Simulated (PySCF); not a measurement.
Compound: C₆H₉F.
Geometry (PBE0-D3(BJ)/def2-SVP, Å), atoms numbered from 1 in this order:
```xyz
16
C6H9F angstrom
F      0.0494    2.7100   -1.0590
C      0.1695    1.4155   -0.7326
C      1.3647    0.8248   -0.7173
C      1.5334   -0.6125   -0.3208
C      0.2939   -1.1590    0.3820
C     -0.9773   -0.7578   -0.3573
C     -1.1280    0.7600   -0.4033
H      2.2396    1.4153   -1.0027
H      1.7600   -1.2210   -1.2169
H      2.4164   -0.7164    0.3319
H      0.2542   -0.7583    1.4102
H      0.3599   -2.2543    0.4740
H     -0.9322   -1.1471   -1.3892
H     -1.8648   -1.2110    0.1101
H     -1.4939    1.1535    0.5629
H     -1.8757    1.0660   -1.1539
```

Definitions: NICS(0) = −σiso at the ring centroid; NICS(1) = −σiso and NICS(1)zz = −σzz at ±1 Å along the ring normal z. Level: GIAO KT2/pcSseg-1 (PySCF, non-relativistic, gas phase) on the PBE0-D3(BJ)/def2-SVP geometry, one conformer.

Ring bond lengths (Å): C2–C3 1.333, C3–C4 1.501, C4–C5 1.526, C5–C6 1.524, C6–C7 1.526, C7–C2 1.491.

**Question.** What do the NICS probes read (ppm)?

**Answer.** 
| ring | type | NICS(0) | NICS(1), two faces | NICS(1)zz, two faces | rms pucker (Å) | centre to ring atoms, mean (Å) |
| --- | --- | --- | --- | --- | --- | --- |
| C2–C3–C4–C5–C6–C7 | 6-membered carbocycle; formal bonds 1 double, 5 single | -2.5 | -2.3 / -2.3 | 1.7 / 1.6 | 0.20 | 1.45 |

**Question.** What do they say, and how far can they be read as aromaticity?

**Answer.** 
- C2–C3–C4–C5–C6–C7: mean NICS(1)zz 1.7 ppm, near zero. C4, C5, C6, C7 have four or more neighbours, and the NICS criterion for π rings isn't applied.

**Question.** List the ring angles.

**Answer.** 
- C2–C3–C4–C5–C6–C7: C2 125.7°, C3 121.9°, C4 111.9°, C5 111.1°, C6 111.0°, C7 111.0°; sum 692.6° against 720° for a flat convex ring.

**Question.** What are the shieldings of the ring atoms and their hydrogens in the same run (means over atoms taken as equivalent)?

**Answer.** 
```json
{"atoms": "C2", "environment": "vinylic C–F carbon", "σ isotropic (ppm)": "22.7"}
{"atoms": "C3", "environment": "alkene CH carbon", "σ isotropic (ppm)": "83.7"}
{"atoms": "C4", "environment": "allylic carbon", "σ isotropic (ppm)": "155.6"}
{"atoms": "C5", "environment": "ring CH2 carbon", "σ isotropic (ppm)": "157.6"}
{"atoms": "C6", "environment": "ring CH2 carbon", "σ isotropic (ppm)": "156.6"}
{"atoms": "C7", "environment": "allylic carbon", "σ isotropic (ppm)": "153.8"}
{"atoms": "H8", "environment": "vinylic hydrogen", "σ isotropic (ppm)": "26.05"}
{"atoms": "H9 (×2)", "environment": "methylene hydrogen", "σ isotropic (ppm)": "28.95"}
{"atoms": "H11 (×2)", "environment": "methylene hydrogen", "σ isotropic (ppm)": "29.73"}
{"atoms": "H13 (×2)", "environment": "methylene hydrogen", "σ isotropic (ppm)": "29.51"}
{"atoms": "H15 (×2)", "environment": "methylene hydrogen", "σ isotropic (ppm)": "29.03"}
```

**Question.** How do the values depend on the level or the medium?

**Answer.** 
```json
{"level": "KT2/pcSseg-1, gas", "NICS(0), C2–C3–C4–C5–C6–C7": "-2.5", "mean NICS(1)zz, C2–C3–C4–C5–C6–C7": "1.7"}
{"level": "PBE0/pcSseg-1, gas", "NICS(0), C2–C3–C4–C5–C6–C7": "-2.7", "mean NICS(1)zz, C2–C3–C4–C5–C6–C7": "1.4"}
{"level": "PBE0/pcSseg-1, IEF-PCM acetone", "NICS(0), C2–C3–C4–C5–C6–C7": "-2.7", "mean NICS(1)zz, C2–C3–C4–C5–C6–C7": "1.4"}
{"level": "PBE0/pcSseg-1, IEF-PCM chloroform", "NICS(0), C2–C3–C4–C5–C6–C7": "-2.7", "mean NICS(1)zz, C2–C3–C4–C5–C6–C7": "1.4"}
```

The geometry is the same throughout; the continuum's cavity takes Bondi-type radii × 1.2.

Wall-clock times with 16 atoms in the input: PBE0/pcSseg-1 NMR shielding (3 runs), 19 to 36 s each; KT2/pcSseg-1 NMR shielding, 49 s. They ran on one thread (processor not recorded). This isn't a like-for-like benchmark.
